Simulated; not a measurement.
Reactions of `[OH][GeH2][SiH2][SiH3]`.

Program: an electronic-structure code. Geometries: PBE0-D4/def2-TZVP. ΔE: electronic, gas phase. CCSD(T)/CBS adds triple-zeta CCSD(T) − MP2 to the extrapolated MP2 energy (def2 sets, frozen cores). This one scheme is used for every species. Functionals use def2-TZVPP. For Ge, Se outer-core shells are correlated without core-valence functions, which leaves a few kJ/mol of doubt a bond. Scalar relativity is left out up to krypton. Each species was taken in one conformer, which may not be the lowest.

| reaction | MP2/CBS(def2) (kcal/mol) | CCSD/CBS(def2) (kcal/mol) | r2SCAN-D4 (kcal/mol) | CCSD(T)/CBS(def2) (kcal/mol) |
| --- | --- | --- | --- | --- |
| `[OH][GeH2][SiH2][SiH3]` + `C=C` → `C=C[SiH2][SiH3]` + `[OH][GeH3]` | 4.1 | 5.0 | 5.5 | 5.1 |
| `[OH][GeH2][SiH2][SiH3]` + `C=C[SiH2]O` → `O[SiH2]/C=[CH]\[GeH2][OH]` + `[SiH3][SiH3]` | 4.5 | 5.3 | 6.6 | 5.3 |
| `[OH][GeH2][SiH2][SiH3]` + `[CH3][AlH][OH]` → `[CH3][AlH][O][SiH2][SiH3]` + `[OH][GeH3]` | -20.0 | -20.3 | -18.4 | -19.3 |
| `[OH][GeH2][SiH2][SiH3]` + `N=C(O)BN` → `N=[C](O)[GeH2][OH]` + `NB[SiH2][SiH3]` | 15.8 | 16.0 | 15.8 | 15.7 |
| `[OH][GeH2][SiH2][SiH3]` + `C[SeH]` → `C[Se][GeH2][OH]` + `[SiH3][SiH3]` | -14.2 | -12.6 | -12.3 | -12.6 |
| `[OH][GeH2][SiH2][SiH3]` + `O[SiH](Cl)CCl` → `[SiH3][SiH2]CCl` + `[OH][GeH2][SiH](O)Cl` | 5.1 | 5.1 | 5.3 | 5.1 |
| `[OH][GeH2][SiH2][SiH3]` + `[SiH3][SiH2][SiH2][GeH3]` → `[SiH3][SiH2][SiH2][SiH2][GeH3]` + `[OH][GeH2][SiH3]` | -0.6 | -0.3 | -0.2 | -0.4 |
| `[OH][GeH2][SiH2][SiH3]` + `N[SiH](O)F` → `[OH][GeH2][NH][SiH](O)F` + `[SiH3][SiH3]` | -5.8 | -5.1 | -3.7 | -5.2 |
| `[OH][GeH2][SiH2][SiH3]` + `O[SiH2]F` → `F[SiH2]O[SiH2][SiH3]` + `[OH][GeH3]` | -18.6 | -18.9 | -16.7 | -17.9 |
| `[OH][GeH2][SiH2][SiH3]` + `O[SiH2][SiH2]O` → `O[SiH2][SiH2]O[SiH3]` + `[OH][GeH2][SiH3]` | -23.5 | -23.2 | -20.6 | -22.3 |

Largest T1 diagnostic: 0.014, for `N=C(O)BN`.

Wall times of runs on species here (6 to 17 atoms): PBE0-D4/def2-TZVPP single point (26 runs), 0.4 to 6 s each on 2 to 8 threads, plus one NVIDIA H100 GPU for 3 of the runs; PBE0-D4/def2-TZVP vibrational analysis (16 runs), 11 s to 4 min each on 2 to 8 threads. They ran on various AMD EPYC, Arm Neoverse and Intel Xeon processors (where recorded). Some hosts and some GPUs were shared, so the times are rough. The program was a development build.
